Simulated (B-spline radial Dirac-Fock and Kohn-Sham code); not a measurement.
**Binding energies of Lu³⁺**

System: lutetium as Lu³⁺ in the configuration [Xe] 4f14, inside a Watson sphere of charge -3 and radius 1.8 Å (a model of the Madelung potential; inside it an electron's potential energy is raised by 24.0 eV); nuclear rms radius 5.37 fm (A = 175).

Input file task.json (cfg lists n, l and occupation; rrms is the nuclear radius in fm):

```json
{"items": [{
  "Z": 71,
  "q": 3,
  "cfg": [[1, 0, 2], [2, 0, 2], [2, 1, 6], [3, 0, 2], [3, 1, 6], [3, 2, 10], [4, 0, 2], [4, 1, 6], [4, 2, 10], [4, 3, 14], [5, 0, 2], [5, 1, 6]],
  "A": 175,
  "rrms": 5.37,
  "watson": [-3, 1.8],
  "do": ["binding"]
}]}
```

Launch: `python xray_run.py task.json out`

The computed values come from a radial B-spline solver: Dirac-Fock ΔSCF + Breit + QED. Electron correlation is not included. Energies are counted from the vacuum level.

All terms are in eV, carry their sign (relaxation lowers the binding energy) and add up to the binding energy; ⟨r⟩ is the mean radius of the orbital in the initial state.

```tsv
subshell	−ε (Koopmans)	relaxation	Gaunt	retardation	QED	binding energy	⟨r⟩ (bohr)
K	63711.7	-85.41	-219.52	19.74	-104.34	63322.2	0.019
L1	10977.5	-50.97	-23.52	1.63	-14.93	10889.7	0.081
L2	10453.5	-55.26	-40.68	4.40	0.19	10362.1	0.067
L3	9333.4	-52.53	-28.20	5.86	-1.35	9257.2	0.075
M1	2547.1	-28.99	-4.14	0.25	-3.42	2510.8	0.212
M2	2316.1	-29.90	-7.41	0.71	-0.04	2279.4	0.202
M3	2073.2	-28.47	-4.87	1.07	-0.34	2040.5	0.216
M4	1686.5	-30.96	-3.11	0.27	0.26	1652.9	0.190
M5	1634.0	-30.44	-2.06	0.29	0.12	1601.9	0.194
N1	538.2	-11.62	-0.85	0.06	-0.81	525.0	0.479
N2	443.0	-11.33	-1.51	0.15	0.00	430.3	0.487
N3	387.3	-10.25	-0.91	0.23	-0.07	376.3	0.517
N4	230.4	-9.63	-0.40	0.04	0.06	220.5	0.543
N5	220.0	-9.24	-0.19	0.04	0.03	210.7	0.554
N6	25.70	-7.07	0.11	-0.03	0.03	18.74	0.690
N7	23.96	-6.83	0.17	-0.03	0.03	17.30	0.704
O1	75.67	-1.39	-0.11	0.01	-0.12	74.04	1.188
O2	46.17	-1.16	-0.17	0.02	0.01	44.86	1.315
O3	38.71	-0.92	-0.09	0.03	0.00	37.73	1.413
```

For the deepest level, K (1s), the Breit terms make up -0.315 % of the binding energy, QED -0.165 % and orbital relaxation -0.135 %.

Spin-orbit splittings: 2p 1104.9 eV, 3p 238.9 eV, 3d 51.04 eV, 4p 54.04 eV, 4d 9.85 eV, 4f 1.44 eV, 5p 7.13 eV.
